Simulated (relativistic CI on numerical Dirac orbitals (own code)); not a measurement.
**Hyperfine structure of Th88+, mass number 229**

Calculated at this level of theory: Dirac-Coulomb-Breit CI, orbitals from a KLI potential per configuration, QED by a radiative potential, unscaled Slater integrals (own radial code, finite nucleus).

CI space: 1s2, 1s.2s, 1s.2p, 1s.3s, 1s.3p, 1s.3d, 1s.4s, 1s.4p, 1s.4d, 1s.4f, 1s.5s, 1s.5p, 1s.5d, 1s.5f, 1s.5g, 1s.6s, 1s.6p, 1s.6d, 2s2. Levels of other configurations are missing.

Nuclear spin I = 5/2, μ = 0.46 μN, Q = 3.11 b (tables of Stone and Pyykkö). The electronic factors are computed for point nuclear moments, without core polarisation or the Bohr-Weisskopf and QED corrections.

```json
{"Level": "1s.2s 3S_1", "E (eV)": "91284", "A (GHz)": "43180", "B (GHz)": "-0.566"}
{"Level": "1s.2p 3P°_1", "E (eV)": "91428", "A (GHz)": "39110", "B (GHz)": "-62.4"}
{"Level": "1s.2p 3P°_2", "E (eV)": "95357", "A (GHz)": "18720", "B (GHz)": "11100"}
{"Level": "1s.2p 1P°_1", "E (eV)": "95420", "A (GHz)": "-18090", "B (GHz)": "5580"}
{"Level": "1s.3s 3S_1", "E (eV)": "109444", "A (GHz)": "38830", "B (GHz)": "-0.555"}
{"Level": "1s.3p 3P°_1", "E (eV)": "109481", "A (GHz)": "37670", "B (GHz)": "-20.1"}
{"Level": "1s.3p 3P°_2", "E (eV)": "110653", "A (GHz)": "18570", "B (GHz)": "3650"}
{"Level": "1s.3d 3D_2", "E (eV)": "110661", "A (GHz)": "18550", "B (GHz)": "733"}
```

Levels with J = 0, under 50 % of one LS term, or S terms without an open s electron are left out. Small factors come from cancelling terms and can be off by tens of per cent or more.

At this charge energies of transitions that change n are usually good to better than 1 %, and those within a shell (Δn = 0) to a few per cent.

Task: Give the hyperfine levels of 1s.2s 3S_1 relative to its centre of gravity.

Result: With K = F(F + 1) − I(I + 1) − J(J + 1), E = AK/2 + B[¾K(K + 1) − I(I + 1)J(J + 1)]/[2I(2I − 1)J(2J − 1)]: F = 3/2: -151100, F = 5/2: -43180, F = 7/2: 107900 GHz.

LS names give the leading component of a level, which can be under half, so a name can repeat, a term be missing and a line seem to break the LS rules.

Cost: a run of the calculation behind this took 2.2 s on one thread (processor not recorded).
